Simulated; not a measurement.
Values are calculated unless marked as measured or tabulated.
Species: Db II. Configuration: [Rn] 5f14 6d2 7s2.

Code: a radial shooting solver on a logarithmic mesh with Libxc functionals. Model: scalar-relativistic Kohn-Sham, r2SCAN, spin-polarised, spherical densities, finite nucleus; open shells are filled with parallel spins first (spin-orbit coupling, left out, can overturn this in heavy ions); meta-GGA in the generalised Kohn-Sham scheme; Fermi nuclear charge, rms radius 5.96 fm (estimated from 0.836 A^(1/3) + 0.57 fm).

Energy parts (eV):
total: -1073567.92
kinetic: 1351364.16
electron-nucleus: -2798167.05
Hartree: 389642.79
exchange-correlation: -16407.83

Orbitals (lengths in bohr, moments of r in powers of bohr; <r^-3> diverges for s and p1/2; r(max) is where P^2 peaks; r(90%) holds 90 % of the orbital's charge):
orbital,occ.,eigenvalue (eV),<r^-3>,r(max),r(90%)
1s down,1,-161804.0,-,0.006211,0.0208
1s up,1,-161804.0,-,0.006211,0.0208
2s up,1,-31982.49,-,0.03878,0.0730
2s down,1,-31982.43,-,0.03878,0.0730
2p up,3,-25064.62,85420,0.03475,0.0743
2p down,3,-25064.57,85420,0.03475,0.0743
3s down,1,-8430.959,-,0.1111,0.177
3s up,1,-8430.956,-,0.1111,0.177
3p down,3,-6560.328,21900,0.1175,0.192
3p up,3,-6560.327,21900,0.1175,0.192
3d up,5,-5260.168,2101,0.09694,0.181
3d down,5,-5260.143,2101,0.09694,0.181
4s up,1,-2327.677,-,0.2463,0.367
4s down,1,-2327.646,-,0.2463,0.367
4p up,3,-1719.069,6172,0.2700,0.408
4p down,3,-1719.048,6171,0.2700,0.408
4d up,5,-1221.149,553.7,0.2725,0.431
4d down,5,-1221.119,553.7,0.2725,0.431
4f up,7,-735.0147,128.7,0.2319,0.428
4f down,7,-734.9848,128.7,0.2319,0.428
5s up,1,-565.6363,-,0.4975,0.728
5s down,1,-565.5356,-,0.4975,0.728
5p up,3,-368.8604,1638,0.5610,0.837
5p down,3,-368.7884,1638,0.5610,0.837
5d up,5,-193.6163,126.5,0.6209,0.977
5d down,5,-193.5677,126.5,0.6209,0.977
6s up,1,-94.4451,-,1.025,1.58
6s down,1,-94.0155,-,1.024,1.57
6p up,3,-47.1667,263.3,1.251,2.04
6p down,3,-46.0379,271.3,1.244,2.02
5f up,7,-32.9326,18.03,0.7205,1.40
5f down,7,-32.7006,18.17,0.7202,1.39
7s up,1,-14.0585,-,2.531,4.12
7s down,1,-12.8366,-,2.598,4.31
6d up,2,-11.3086,9.001,1.775,3.46
6d down,0,-9.6532,8.939,1.764,3.59

The highest occupied level is 6d up at -11.309 eV. Summed over all electrons, <r^2> = 71.93 bohr^2, which gives a Langevin (diamagnetic) susceptibility term of -57 x 10^-6 cm^3/mol. The density falls to 0.001 e/bohr^3 at r = 4.51 bohr. The spin density at the nucleus is 30.10 e/bohr^3 (1s 0.51, 2s -3.75, 3s 2.09, 4s 3.55, 5s 1.08, 6s -73.35, 7s 99.97).

Run time: the calculation behind this took 0.46 s on one thread (processor not recorded).
